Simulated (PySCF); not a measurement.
States of one metal complex from SC-NEVPT2 in the d shell, PySCF, above the ground state:

```csv
2S+1,degeneracy,energy / cm⁻¹,f (electric dipole)
4,1,0,–
2,2,11402,–
2,3,11720,–
2,3,18244,–
4,3,36419,0
4,3,42123,0
2,1,45367,–
2,3,46948,–
2,3,47239,–
2,2,48437,–
2,3,51013,–
2,3,53457,–
```

Problem. Which of these complexes, all computed at model or optimised geometries, gave the data?
A. [VI5]3- (d3, square pyramidal)
B. [VBr4]2- (d3, tetrahedral)
C. [Co(NCO)4]2- (d7, tetrahedral)
D. [Mo(NCH)6]3+ (d3, octahedral)

Solution. D. [Mo(NCH)6]3+ (d3, octahedral) has 4A2g, then 2Eg at 11402, 2T1g at 11720 cm⁻¹ (NEVPT2). The others: [Co(NCO)4]2- (d7, tetrahedral) has 4A2-like, then 4T2-like at 4667, 4T2-like at 4682 cm⁻¹ (NEVPT2); [VI5]3- (d3, square pyramidal) has 4B1, then 4E at 3394, 4A2 at 7899 cm⁻¹ (NEVPT2); [VBr4]2- (d3, tetrahedral) has 4T1, then 4T2 at 2745, 4A2 at 5943 cm⁻¹ (NEVPT2).

The d shell alone is too small an active space for [Mo(NCH)6]3+ (an active orbital has only 0.66 squared overlap with the free ion's shell): its levels, fitted parameters, g values and moments show what this model gives and aren't sound predictions.

On [Mo(NCH)6]3+: The geometry is a model, and the complex may not exist in this form. NEVPT2 on the d shell alone tends to put d–d bands too high for such charged or covalently bound ions.

Time and hardware: 4 timed runs behind this (inputs of 5 to 19 atoms) needed 25 s to 2.2 min of wall time each, on one thread of various Arm Neoverse processors. The hosts were shared with other jobs, which can slow a run.
